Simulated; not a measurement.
Reactions of CH6GeOTe (`[GeH3][O]C[TeH]`).

Gas-phase electronic energies from the program, PBE0-D4/def2-TZVP geometries. CCSD(T)/CBS is the MP2 limit (def2-TZVPP, def2-QZVPP) plus CCSD(T) − MP2 in def2-TZVPP, frozen cores. This one scheme is used for every species, atoms too. Functionals use def2-TZVPP. Open shells (•) are unrestricted, without spin–orbit coupling. Spin–orbit coupling would lower the free atoms: a little for C, O; clearly for Ge; strongly for Te. Elements past krypton have def2 core potentials. For Ge, I, Te outer-core shells are correlated without core-valence functions, so the limit isn't a true one: a few kJ/mol of doubt a bond, and 10 to 20 or more in all where bonds break to atoms. Scalar relativity is left out up to krypton. Each species was taken in one conformer, which may not be the lowest.

```
                                                           reaction  r2SCAN-D4 (kcal/mol)  MP2/CBS(def2) (kcal/mol)  HF/CBS(def2) (kcal/mol)  CCSD(T)/CBS(def2) (kcal/mol)
         `[GeH3][O]C[TeH]` + `CC=N` → `C/C=N\C[TeH]` + `[OH][GeH3]`                  -7.6                     -10.1                     -3.8                          -8.0
                     `[GeH3][O]C[TeH]` + NH₃ → `NC[O][GeH3]` + H₂Te                   0.1                       4.1                     -3.3                           2.3
                     `[GeH3][O]C[TeH]` → C• + Ge• + 6 H• + O• + Te•                 721.6                     731.2                    497.4                         727.5
                          `[GeH3][O]C[TeH]` + H₂ → GeH₄ + `OC[TeH]`                  -1.2                       1.6                     -2.9                          -0.3
            `[GeH3][O]C[TeH]` + `C#CF` → `FC#C[TeH]` + `C[O][GeH3]`                  -2.3                      -1.8                     -4.4                          -1.6
                `[GeH3][O]C[TeH]` + `CI` → `[TeH]CI` + `C[O][GeH3]`                   3.0                       1.2                      2.8                           2.1
               `[GeH3][O]C[TeH]` + `BN` → `N[BH][GeH3]` + `OC[TeH]`                   4.1                       6.3                     10.7                           5.0
`[GeH3][O]C[TeH]` + `CN[SiH2]O` → `C[N]([GeH3])[SiH2]O` + `OC[TeH]`                   2.4                       1.7                      6.0                           1.9
               `[GeH3][O]C[TeH]` + CH₃SH → `SC[TeH]` + `C[O][GeH3]`                   1.4                       0.2                      0.9                           0.7
                 `[GeH3][O]C[TeH]` + H–F → `FC[TeH]` + `[OH][GeH3]`                  -0.8                       3.8                     -2.5                           2.2
```

Largest T1 diagnostic: 0.013, for `C#CF`.

Wall times of runs on species here (2 to 14 atoms): PBE0-D4/def2-TZVPP single point (23 runs), 0.05 to 21 s each on 2 to 4 threads, plus one NVIDIA H100 GPU for one of the runs; PBE0-D4/def2-TZVP relaxation (23 runs), 0.15 s to 2.8 min each on 2 to 4 threads, plus one NVIDIA H100 GPU for one of the runs; MP2/def2-QZVPP single point (13 runs), 6.5 s to 1.7 min each on 2 to 4 threads, plus one NVIDIA H100 GPU for one of the runs; PBE0-D4/def2-TZVP vibrational analysis (19 runs), 0.15 s to 2.4 min each on 2 to 4 threads. They ran on various AMD EPYC, Arm Neoverse and Intel Xeon processors (where recorded). Some hosts and some GPUs were shared with other jobs. The program was a development build.
